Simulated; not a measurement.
One change: `C=C[SiH](O)O` becomes `C[SiH2][SiH](O)O`.

PBE0-D4/def2-TZVP geometries, multiplicity 1. Each molecule was computed in one conformer, which needn't be the lowest.

```
                                          property  `C=C[SiH](O)O`
    size of the dipole moment (PBE/def2-TZVPP) / D            0.97
                 HOMO energy (PBE/def2-TZVPP) / eV           -6.88
               LUMO energy (B3LYP/def2-TZVPP) / eV           -0.79
                HOMO energy (PBE0/def2-TZVPP) / eV           -8.04
size of the dipole moment (ωB97M-V/def2-TZVPP) / D            0.98
             HOMO energy (ωB97M-V/def2-TZVPP) / eV          -10.31
```

What does the change do to each property? (An estimate is asked.)

The program gave:
```tsv
property	`C[SiH2][SiH](O)O`	shift
size of the dipole moment (PBE/def2-TZVPP) / D	2.16	1.19
HOMO energy (PBE/def2-TZVPP) / eV	-6.51	0.37
LUMO energy (B3LYP/def2-TZVPP) / eV	-0.29	0.50
HOMO energy (PBE0/def2-TZVPP) / eV	-7.72	0.32
size of the dipole moment (ωB97M-V/def2-TZVPP) / D	2.26	1.28
HOMO energy (ωB97M-V/def2-TZVPP) / eV	-9.79	0.52
```

With PBE0 the HOMO rises by 0.32 eV and the LUMO rises by 0.53 eV, so the gap widens by about 0.21 eV. PBE moves the HOMO by 0.37 eV and ωB97M-V by 0.52 eV. Dipoles are sizes alone; their direction can turn.

B3LYP here is the variant with VWN-RPA as its local correlation; programs differ in this.

Positive LUMOs are unbound, so they and the gaps depend on the basis.

Wall times of runs on species here (11 to 13 atoms): PBE0-D4/def2-TZVPP single point (2 runs), 1.5 to 2.5 s each on 2 to 4 threads, plus one NVIDIA H100 GPU for one of the runs; PBE0-D4/def2-TZVP vibrational analysis, 2.1 min on 4 threads. They ran on AMD EPYC 7R13 or Arm Neoverse V2. The hosts and some GPUs were shared with other jobs. The program was a development build.
